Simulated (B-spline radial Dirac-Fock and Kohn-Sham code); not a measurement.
**Internal conversion coefficients of Pa at 1010 keV**

Z = 91 (protactinium), transition energy 1010 keV. Model: a Dirac-Hartree-Slater potential of the neutral atom with a Latter tail (no hole, which puts coefficients of high multipoles low close above an edge), finite nucleus with surface currents. Program: a radial B-spline solver. Subshells that would emit electrons below 1 keV are left out.

```
subshell  electron energy (keV)        E3        E5        M1        M3        M5
       K                 897.40    0.0173    0.0616    0.0285     0.112     0.310
      L1                 988.89   0.00333    0.0169   0.00474    0.0235    0.0850
      L2                 989.69   0.00252    0.0238  0.000556   0.00469    0.0263
      L3                 993.27  0.000297   0.00248  2.32e-05   0.00113    0.0184
      M1                1004.63  0.000817   0.00439   0.00113   0.00580    0.0220
      M2                1005.00  0.000687   0.00668  0.000149   0.00129   0.00740
      M3                1005.83  8.49e-05  0.000731  6.43e-06  0.000334   0.00565
      M4                1006.39  1.08e-06  5.53e-05  6.29e-08  5.50e-06  0.000134
      M5                1006.56  5.59e-07  9.73e-06  7.57e-08  5.33e-07  3.90e-05
      N1                1008.61  0.000224   0.00122  0.000307   0.00159   0.00611
      N2                1008.78  0.000187   0.00184  4.05e-05  0.000351   0.00204
      N3                1008.99  2.31e-05  0.000201  1.74e-06  9.18e-05   0.00157
      N4                1009.26  3.34e-07  1.72e-05  1.93e-08  1.71e-06  4.20e-05
      N5                1009.29  1.71e-07  3.02e-06  2.31e-08  1.64e-07  1.22e-05
      N6                1009.63  2.36e-10  5.33e-09  2.12e-11  3.13e-10  3.18e-08
      N7                1009.64  2.63e-10  2.58e-09  5.71e-11  1.86e-10  3.73e-09
   total                           0.0256     0.121    0.0356     0.152     0.488
```

Question: For a pure M1 transition, what fraction of decays emits a photon?

Answer: 1/(1 + α) = 0.966 with the total α = 0.0356; the total includes the outer subshells that are not listed.

Values without a named source are computed, but for edge energies of neutral atoms, which are taken from tables.
